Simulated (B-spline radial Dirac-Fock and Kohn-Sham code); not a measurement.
## Magnetic form factor of the 6d shell of U

System: the free uranium atom, configuration 1s2 2s2 2p6 3s2 3p6 3d10 4s2 4p6 4d10 4f14 5s2 5p6 5d10 5f1 6s2 6p6 6d3 7s2 (not the ground configuration).

Level of theory: configuration-average Dirac-Fock orbitals; a radial B-spline solver. ⟨j_K⟩ is the integral of the 6d radial density with the spherical Bessel function j_K(4πsr), s = sin θ/λ.

```
s (Å⁻¹)     ⟨j0⟩     ⟨j2⟩     ⟨j4⟩
      0   1.0000   0.0000   0.0000
   0.05   0.8466   0.0590   0.0017
    0.1   0.5162   0.1661   0.0184
   0.15   0.2187   0.2222   0.0542
    0.2   0.0425   0.2082   0.0908
   0.25  -0.0281   0.1553   0.1117
    0.3  -0.0376   0.0958   0.1132
   0.35  -0.0222   0.0476   0.1003
    0.4  -0.0026   0.0158   0.0798
   0.45   0.0120  -0.0011   0.0577
    0.5   0.0197  -0.0073   0.0377
    0.6   0.0190  -0.0031   0.0103
    0.7   0.0098   0.0056  -0.0009
    0.8   0.0017   0.0103  -0.0021
    0.9  -0.0023   0.0105   0.0008
      1  -0.0028   0.0080   0.0039
    1.1  -0.0015   0.0049   0.0060
    1.2   0.0004   0.0021   0.0065
    1.4   0.0030  -0.0007   0.0049
    1.6   0.0032  -0.0006   0.0022
```

Radial moments of the shell: ⟨r²⟩ = 9.089, ⟨r⁴⟩ = 148.4, ⟨r⁶⟩ = 4150 in powers of bohr.

Values without a named source are computed, but for edge energies of neutral atoms, which are taken from tables.
